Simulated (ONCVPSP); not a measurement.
# What the settings do to the ONCV potential of Am (Z = 95)

Base potential:

```json
{
 "Element": "Am",
 "Generator": "ONCVPSP 4.0.1",
 "Type": "optimised norm-conserving Vanderbilt (ONCV)",
 "Functional": "Wu-Cohen",
 "Relativity": "fully relativistic",
 "Frozen core": "[Xe] 4f14 5d10 5f6",
 "Valence charge": "11",
 "Reference configuration": "6s2 6p6 6d1 (charge +2)",
 "Partial waves": "6s: rc 1.95 bohr, ncon 4, nbas 8, qcut 5.3 1/bohr, 2 projectors, debl 1.7 Ha; 6p: rc 2.50 bohr, ncon 4, nbas 7, qcut 6.1 1/bohr, 3 projectors, debl 2.2 Ha; 6d: rc 4.00 bohr, ncon 3, nbas 8, qcut 4.2 1/bohr, 3 projectors, debl 2 Ha",
 "Local potential": "polynomial inside 1.50 bohr (lpopt 5, dvloc0 0 Ha)",
 "Core correction": "none"
}
```

Open shells are filled in proportion to 2j + 1.

In the s channel the program set the typed energies aside and used -2.479, 0.250 Ha.

All-electron outer shells of the reference configuration (Wu-Cohen, scalar-relativistic, ld1.x):

| shell | level (eV) | outermost node (bohr) | outermost maximum (bohr) |
| --- | --- | --- | --- |
| 6p | -39.03 | 0.83 | 1.50 |
| 5f | -19.66 | 0.41 | 0.95 |
| 6d | -14.44 | 1.00 | 2.16 |

Cutoffs, loose and tight: the cutoffs (Ha) at which the residual kinetic energy of the hardest occupied pseudo-wave falls to 1 and 0.1 mHa per electron. They do not see the model core or the augmentation charge, which bear on the density cutoff. Test errors are all-electron minus pseudo excitation energies from the reference, over the configurations 6s2 6p6 6d1 7s2; 6s2 6p6 6d1 7s1; 6s2 6p6 6d0; 6s2 6p5 6d1 7s2. A dash means not determined; rows that change the core or the reference have their own tests.

1 further variants are left out, since the program set their typed debl aside.

A true bound ghost makes a file unfit for plane-wave use even where its test errors are small: the radial tests pick states by their node count and pass the ghost by.

```tsv
change	outcome	cutoff, loose	cutoff, tight	bound ghosts	GHOST(+) flags above zero	largest test error (meV)
base	generated, projector energies reset by the program	12 Ha	18 Ha	none	s, p3/2, d5/2, p1/2, d3/2	+76
core [Xe] 4f14 5d10, valence charge 17; reference 5f6.5 6s2 6p6 6d0.5 7s2; waves now 6s+7s: rc 2.45 bohr, ncon 4, nbas 7, qcut 4.6 1/bohr, 3 projectors, debl 3.4 Ha; 6p: rc 1.85 bohr, ncon 4, nbas 9, qcut 4.6 1/bohr, 2 projectors, debl 3.5 Ha; 6d: rc 4.00 bohr, ncon 3, nbas 7, qcut 3.7 1/bohr, 3 projectors, debl 4 Ha; 5f: rc 1.00 bohr, ncon 4, nbas 7, qcut 9.7 1/bohr, 2 projectors, debl 3.7 Ha; local potential polynomial inside 0.70 bohr (lpopt 5, dvloc0 2 Ha)	generated	181 Ha	210 Ha	s, p3/2, d5/2, p1/2, d3/2	s, p3/2, d5/2, p1/2, d3/2	+20 over the solved tests; 2 of 4 tests not solved or not reliable
d: rc 5.82	generated, projector energies reset by the program	12 Ha	18 Ha	none	s, p3/2, d5/2, p1/2, d3/2	+224
local potential polynomial inside 1.40 bohr (lpopt 5, dvloc0 2 Ha)	generated, projector energies reset by the program	12 Ha	18 Ha	none	s, p3/2, d5/2, p1/2, d3/2	+76
p: qcut 6.4	generated, projector energies reset by the program	12 Ha	18 Ha	none	s, p3/2, d5/2, p1/2, d3/2	+76
local potential polynomial inside 1.50 bohr (lpopt 5, dvloc0 6 Ha)	generated, projector energies reset by the program	12 Ha	18 Ha	none	s, d3/2	+73
scalar-relativistic	generated, projector energies reset by the program	12 Ha	18 Ha	none	s, p, d	+85
```

Timing: 7 timed runs behind this took 10 to 18 s of wall time each (median 16 s), on one thread (processor not recorded).
